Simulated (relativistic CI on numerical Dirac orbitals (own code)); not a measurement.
## Sensitivity of the levels of Rf22+ to α and to the nuclear radius

Calculated at this level of theory: Dirac-Coulomb-Breit CI, KLI orbitals optimised for each configuration, derivatives by finite differences, unscaled Slater integrals, QED left out (own radial code, finite nucleus).

CI space (outside the closed core [Xe] 4f14 5d10): 5f2 6s2, 5f4, 5f3 6s, 5f2 6s 6p, 5f 6s2 6p, 5f 6s 6p2, 6s2 6p2, 6s 6p3, 5f2 6p2, 5f 6p3. Double excitations out of closed p, d and f shells are left out; levels of such configurations are missing from the list, as are those of other unlisted configurations, and high levels can miss mixing partners.

With x = (α/α₀)² − 1 an excitation energy changes as ω = ω₀ + qx; K = 2q/ω₀ is the relative enhancement. Terms are leading LS components, so labels can repeat. The field-shift factor is F = δν/δ⟨r²⟩ for the transition from the lowest level.

Lowest level 5f2 6s2 3H_4.

| Level | ω₀ (cm⁻¹) | q (cm⁻¹) | F (GHz/fm²) |
| --- | --- | --- | --- |
| 5f2 6s2 3F_2 | 13691.1 | -886.7 | 4.43 |
| 5f2 6s2 3H_5 | 34098.3 | 29840 | 16.6 |
| 5f2 6s2 1G_4 | 41636.3 | 26390 | 20.5 |
| 5f2 6s2 3F_3 | 42468.6 | 28770 | 18 |
| 5f2 6s2 3P_0 | 51999.0 | 2530 | 1.56 |
| 5f2 6s2 3H_6 | 56850.6 | 39180 | 22.5 |
| 5f2 6s2 3P_2 | 63656.4 | 27820 | 18.1 |
| 5f2 6s2 3P_1 | 73600.7 | 29470 | 16.6 |
| 5f2 6s2 3F_4 | 79398.6 | 58770 | 35.3 |
| 5f3 6s 5I°_4 | 82669.3 | 835200 | -4100 |
| 5f2 6s2 1I_6 | 84586.0 | 49230 | 29.3 |
| 5f3 6s 5I°_5 | 93080.7 | 841800 | -4120 |
| 5f2 6s2 3P_2 | 103025.4 | 55350 | 37.3 |

At this charge transitions that keep the count of f electrons are usually good to a few per cent. Terms inside the open d or f shell come out 10 to 20 % too wide with unscaled integrals. Levels that differ in their count of f electrons can be misplaced by several ten thousand cm⁻¹, since the correlation energy of f electrons is missing or only estimated; rates across such gaps can be off by orders of magnitude.

Task: Which transition from the lowest level has the largest |K|?

Result: 5f3 6s 5I°_4 at 82669.3 cm⁻¹, K = 20.2.
